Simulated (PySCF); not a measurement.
ClF, charge +1, doublet, geometry from GFN2-xTB (a state made from the parent by changing its charge; the spin is typed, not shown lowest).

Input for PySCF:
```python
from pyscf import gto, scf, dft

mol = gto.Mole()
mol.atom = '''
    F    -0.00000000   -0.00000000   -1.04610145
    Cl    0.00000000    0.00000000    0.55381842
'''
mol.basis = 'cc-pvdz'
mol.charge = 1
mol.spin = 1
mol.verbose = 4
mol.build()

mf = dft.UKS(mol)
mf.xc = 'm062x'
mf = mf.density_fit(auxbasis='def2-universal-jkfit')
mf.kernel()
```

**Question.** What is the computed nuclear repulsion energy at this geometry?

**Answer.** 50.6051 Eh

**Question.** What is the computed Mulliken (on the basis functions themselves) charges in atom order (DF-M062X/cc-pVDZ)?

**Answer.** F1 0.00, Cl2 1.00

The charges belong to the state on which the SCF converged, which isn't shown to be the lowest. The nuclear repulsion depends only on the nuclear charges and the geometry.
